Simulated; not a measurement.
Kr, configuration [Ar] 3d9.75 4s2 4p6 5p0.25 (fractional occupations, a model configuration).

All-electron calculation, Dirac Kohn-Sham, PBE, spin-unpolarised, spherical densities, finite nucleus; open shells are shared between the two j in proportion to 2j + 1; Fermi nuclear charge, rms radius 4.1884 fm. Program: a radial shooting solver on a logarithmic mesh with Libxc functionals.

Energy parts (hartree):
total: -2789.68617
kinetic: 2864.81248
electron-nucleus: -6734.41129
Hartree: 1176.25843
exchange-correlation: -96.34579

Orbitals (lengths in bohr, moments of r in powers of bohr; <r^-3> diverges for s and p1/2; r(max) is where P^2 peaks):
orbital       occ.  eigenvalue (hartree)  <r^-3>     <r^2>   r(max)      <r>
1s1/2            2             -520.3461       -  0.002318  0.02708  0.04149
2s1/2            2             -68.72483       -   0.03965   0.1543   0.1832
2p1/2            2             -62.12762       -   0.03039   0.1212   0.1573
2p3/2            4             -60.14960    1428   0.03182   0.1245   0.1613
3s1/2            2              -9.89734       -    0.3218   0.4667   0.5291
3p1/2            2              -7.56744       -    0.3312   0.4569   0.5320
3p3/2            4              -7.27478   213.3    0.3440   0.4656   0.5423
3d3/2          3.9              -3.21729   27.90    0.3715   0.4085   0.5495
3d5/2         5.85              -3.16884   26.94    0.3767   0.4112   0.5533
4s1/2            2              -0.93963       -     2.748    1.328    1.549
4p1/2            2              -0.43562       -     4.044    1.506    1.858
4p3/2            4              -0.41063   18.20     4.242    1.537    1.902
5s1/2            0              -0.04860       -     54.07    4.912    6.725
5p1/2    0.0833333              -0.01939       -     155.2    10.50    11.62
5p3/2     0.166667              -0.01912  0.1980     158.3    10.59    11.75

The highest occupied level is 5p3/2 at -0.520 eV. The configuration is held as typed, so some empty levels lie below it. Summed over all electrons, <r^2> = 76.48 bohr^2, which gives a Langevin (diamagnetic) susceptibility term of -60.6 x 10^-6 cm^3/mol. The density falls to 0.001 e/bohr^3 at r = 3.94 bohr.

Cost: the run behind this needed 0.22 s of wall time on one thread (processor not recorded).
